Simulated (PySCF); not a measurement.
Someone meant to run MN15/3-21G in PySCF on H8N3Si3 (SMILES N1[SiH]N[SiH2]N[SiH2]1), doublet, at a GFN2-xTB geometry.

The PySCF input:
```python
from pyscf import gto, scf, dft

mol = gto.Mole()
mol.atom = '''
N     0.55971367   -1.53872495    0.04242359
N     0.55971367   -1.53872495    0.04242359
Si    1.74366755   -0.37223987   -0.45101254
N     1.07172766    1.21659613   -0.28450621
Si   -0.54113351    1.69476235    0.09724242
N    -1.52100506    0.28321148   -0.05036014
Si   -1.12256371   -1.34147403    0.36812104
H     0.89683550   -2.48503885    0.09435178
H     2.88662688   -0.48252331    0.47586784
H     1.71617840    1.96962549   -0.45530209
H    -1.02846154    2.67004643   -0.88482500
H    -0.57151753    2.24576177    1.46356901
H    -2.50427635    0.46120329   -0.15274980
H    -1.92630298   -2.22084544   -0.48973334
H    -1.36172079   -1.62048613    1.79500807
'''
mol.basis = '3-21g'
mol.charge = 0
mol.spin = 1
mol.verbose = 3
mol.build()

mf = dft.UKS(mol)
mf.xc = 'mn15'
mf.kernel()
```

What the program printed (banner, timings and long lists left out):

```
Traceback (most recent call last):
  File "input.py", line 25, in <module>
  File "site-packages/pyscf/gto/mole.py", line 2604, in build
  File "site-packages/pyscf/gto/mole.py", line 2392, in nelec
RuntimeError: Electron number 78 and spin 1 are not consistent
Note mol.spin = 2S = Nalpha - Nbeta, not 2S+1
```

Task: Why isn't this the intended calculation, and what should change?

Result: The line of atom 1 was pasted twice. The run stops with an error: `RuntimeError: Electron number 78 and spin 1 are not consistent`. Mend: delete the second copy.
```diff
 mol.atom = '''
-N     0.55971367   -1.53872495    0.04242359
-N     0.55971367   -1.53872495    0.04242359
-Si    1.74366755   -0.37223987   -0.45101254
-N     1.07172766    1.21659613   -0.28450621
-Si   -0.54113351    1.69476235    0.09724242
-N    -1.52100506    0.28321148   -0.05036014
-Si   -1.12256371   -1.34147403    0.36812104
-H     0.89683550   -2.48503885    0.09435178
-H     2.88662688   -0.48252331    0.47586784
-H     1.71617840    1.96962549   -0.45530209
-H    -1.02846154    2.67004643   -0.88482500
-H    -0.57151753    2.24576177    1.46356901
-H    -2.50427635    0.46120329   -0.15274980
-H    -1.92630298   -2.22084544   -0.48973334
-H    -1.36172079   -1.62048613    1.79500807
+    N     0.559714   -1.538725    0.042424
+    Si    1.743668   -0.372240   -0.451013
+    N     1.071728    1.216596   -0.284506
+    Si   -0.541134    1.694762    0.097242
+    N    -1.521005    0.283211   -0.050360
+    Si   -1.122564   -1.341474    0.368121
+    H     0.896836   -2.485039    0.094352
+    H     2.886627   -0.482523    0.475868
+    H     1.716178    1.969625   -0.455302
+    H    -1.028462    2.670046   -0.884825
+    H    -0.571518    2.245762    1.463569
+    H    -2.504276    0.461203   -0.152750
+    H    -1.926303   -2.220845   -0.489733
+    H    -1.361721   -1.620486    1.795008
 '''
```
The mended run converges to -1030.78527 Eh.
